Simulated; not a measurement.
Reaction (substitution at a C–C bond): `CC(C)(C)I` + `[OH][Ti]([SH])([Cl])[Cl]` → `C[O][Ti]([SH])([Cl])[Cl]` + `CC(C)I`

Calculated with an electronic-structure code (gas phase, PBE0-D4/def2-TZVP geometries, no zero-point term in ΔE). CBS: MP2 limit from def2 TZ/QZ plus the TZ coupled-cluster correction, frozen cores. Functionals use def2-TZVPP. def2 core potentials past Kr. For I, Ti outer-core shells are correlated without core-valence functions, which leaves a few kJ/mol of doubt a bond. Scalar relativity is left out up to krypton. Each species was taken in one conformer, which may not be the lowest.

```csv
level,ΔE (kcal/mol)
PBE0-D4,8.7
PBE,7.0
MP2/def2-QZVPP,10.9
SCS-MP2/def2-QZVPP,9.3
```

Problem. What does CCSD(T)/CBS give? (Estimate.)

Solution. Computed: +9.9 kcal/mol. The listed levels differ from it by -1.2, -2.9, 1.0, -0.6 kcal/mol.

Largest T1 diagnostic among the species: 0.026, so the coupled-cluster value is less sure than usual.

From PBE to PBE0 (25 % exact exchange), in def2-TZVPP and without D4, ΔE moves by +0.8 kcal/mol. In def2-TZVPP, CCSD(T) changes the Hartree–Fock value by +4.0 kcal/mol (the triples alone add +0.1 kcal/mol) and MP2 changes it by +5.3 kcal/mol.

CCSD(T)/CBS has its own doubt, a few kJ/mol and more with outer-core shells, so smaller differences from it don't rank the levels.

Wall-clock times of runs on species here (7 to 14 atoms): PBE0-D4/def2-TZVPP single point (4 runs), 2.2 to 4.4 s each on 2 to 4 threads, plus one NVIDIA H100 GPU for 2 of the runs; PBE0-D4/def2-TZVP vibrational analysis (3 runs), 2 to 2.2 min each on 2 to 4 threads, plus one NVIDIA H100 GPU for one of the runs. They ran on AMD EPYC 7R13 or Arm Neoverse V2. The hosts and some GPUs were shared, and the program was a development build.
